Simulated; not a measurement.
The numbers below are computed, except where a source is named.
Task: Species: Am45+. Configuration: [Kr] 4d10 4f4 (the NIST ground configuration). Level of theory: scalar-relativistic Kohn-Sham, SCAN, spin-polarised, spherical densities, finite nucleus; open shells are filled with parallel spins first (spin-orbit coupling, left out, can overturn this in heavy ions); meta-GGA in the generalised Kohn-Sham scheme; Fermi nuclear charge, rms radius 5.9048 fm (a radial shooting solver on a logarithmic mesh with Libxc functionals). Some entries of the table are withheld. Estimate them.

orbital,occ.,eigenvalue (eV),<1/r> (bohr^-1),r(max) (bohr)
1s down,1,-127506.4,130.0,0.007661
1s up,1,-127506.4,130.0,0.007661
2s up,1,-25770.08,30.70,0.04592
2s down,1,-25769.55,30.70,0.04592
2p up,3,-21521.74,25.18,0.03961
2p down,3,-21521.26,25.18,0.03961
3s up,1,-8032.187,11.34,0.1299
3s down,1,-8024.120,11.36,0.1299
3p up,3,-6852.926,9.805,0.1334
3p down,3,-6843.753,9.818,0.1333
3d up,5,(1),9.046,(2)
3d down,5,(3),9.057,(4)
4s up,1,-3369.130,5.208,0.2826
4s down,1,-3356.741,5.195,0.2827
4p up,3,-2956.947,4.625,0.3001
4p down,3,-2945.601,4.613,0.3003
4d up,5,-2575.264,4.262,0.2980
4d down,5,-2563.401,4.249,0.2983
4f up,4,(5),3.988,0.2477

Result: 
(1) 3d up eigenvalue (eV): -5884.506
(2) 3d up r(max) (bohr): 0.1093
(3) 3d down eigenvalue (eV): -5876.964
(4) 3d down r(max) (bohr): 0.1092
(5) 4f up eigenvalue (eV): -2214.536

Run time: the run behind this needed 0.18 s of wall time on one thread (processor not recorded).
